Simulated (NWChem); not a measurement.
|  | SMILES | formula | geometry optimised at |
|---|---|---|---|
| A | C1(CCCC=1)F | C5H7F | PBE-D3(BJ)/def2-SVP |
| B | [OH][InH][F] | InH2OF | PBE0/def2-SVP |
| C | C[O][Mg][Cl] | CH3ClMgO | PBE0/def2-SVP |
| D | C#C[SiH](Cl)Cl | C2H2Cl2Si | PBE0/def2-SVP |

**Question.** Rank by static isotropic polarisability, lowest first, as NWChem gives it at Hartree-Fock/def2-SVPD; def2 core potentials past Kr. Flexible species stand in one conformer each, which need not be the lowest.

**Answer.** B (32.2 bohr³), C (45.2 bohr³), A (55.8 bohr³), D (69.3 bohr³)
